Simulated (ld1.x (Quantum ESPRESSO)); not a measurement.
# Pt: ultrasoft pseudisation with LDA (PZ), scalar-relativistic reference atom.

ld1.x (Quantum ESPRESSO) 7.5 was run on this input:

```
&input
   title='Pt', zed=78., rel=1, dft='PZ', iswitch=3,
   config='[Xe] 4f14 5d9 6s1 6p0',
   nld=4, rlderiv=2.25, eminld=-10.0, emaxld=5.0, deld=0.04
 /
 &inputp
   pseudotype=3, tm=.true., lloc=-2, rcloc=0.80,
   nlcc=.true., rcore=0.75,
   which_augfun='PSQ', rmatch_augfun=0.90,
   file_pseudopw='Pt.UPF', file_wfcaegen='ae.wfc', file_wfcncgen='nc.wfc', file_beta='beta', file_chi='chi', file_wfcusgen='us.wfc'
 /
8
5S  1  0   2.00   0.00  1.20  1.40  0.0
6S  2  0   1.00   0.00  1.20  1.40  0.0
5P  2  1   6.00   0.00  1.70  2.05  0.0
6P  3  1   0.00   0.00  1.70  2.05  0.0
5D  3  2   9.00   0.00  1.35  1.55  0.0
5D  3  2   0.00   1.25  1.35  1.55  0.0
4F  4  3  14.00   0.00  0.80  0.95  0.0
4F  4  3   0.00  -4.75  0.80  0.95  0.0
 &test
   configts(1)='4f14 5s2 5p6 5d9 6s1 6p0'
 /
```

Command:

```bash
ld1.x < Pt.in > Pt.out
```

Output (shortened: banner, matrices, multipoles, cross overlaps and the repeated all-electron block are left out):

```
[... start of the log left out ...]
     s(5D/5D) =  1.000000  <r> =   1.7009  <r2> =    3.5241  r(max) =   1.2596
     s(6S/6S) =  1.000000  <r> =   2.9039  <r2> =    9.7028  r(max) =   2.3828
     s(6P/6P) =  1.000000  <r> =   4.7711  <r2> =   27.4188  r(max) =   3.5548

     ------------------------ End of All-electron run ------------------------

     --------------------- Generating US pseudopotential ---------------------

      Generating local potential from pseudized AE potential:
      Matching radius rcloc =   0.8000
      Enforcing V''(0)=0 (lloc=-2)

      Local pseudo, rcloc= 0.793 Estimated cut-off energy=    49.53 Ry

      Computing core charge for nlcc:

       r > 0.75 : true rho core
       r < 0.75 : rho core = a sin(br)/r    a=  26.91  b=   3.65

      Integrated core pseudo-charge :   6.79
      Wfc-us  5S rcutus= 1.410  Estimated cut-off energy=    27.37 Ry
      Wfc-us  6S rcutus= 1.410  Estimated cut-off energy=    53.52 Ry
      Wfc-us  5P rcutus= 2.051  Estimated cut-off energy=    21.01 Ry
      Wfc-us  6P rcutus= 2.051  Estimated cut-off energy=    39.18 Ry
      Wfc-us  5D rcutus= 1.558  Estimated cut-off energy=    46.82 Ry
      Wfc-us  5D rcutus= 1.558  Estimated cut-off energy=    52.48 Ry
      Wfc-us  4F rcutus= 0.945  Estimated cut-off energy=   181.97 Ry
      Wfc-us  4F rcutus= 0.945  Estimated cut-off energy=   189.75 Ry
      l=   3 integral=    0.000002564 r(ikk)     1.070677016

 %%%%%%%%%%%%%%%%%%%%%%%%%%%%%%%%%%%%%%%%%%%%%%%%%%%%%%%%%%%%%%%%%%%%%%%%%%%%%%
     Error in routine compute_chi (1):
     chi too large beyond r_c
 %%%%%%%%%%%%%%%%%%%%%%%%%%%%%%%%%%%%%%%%%%%%%%%%%%%%%%%%%%%%%%%%%%%%%%%%%%%%%%

     stopping ...
```

The run stopped because the function χ = (ε − T − V_loc)φ does not vanish beyond the cutoff radius.

The run took about 0.18 s on one core of a shared server CPU.
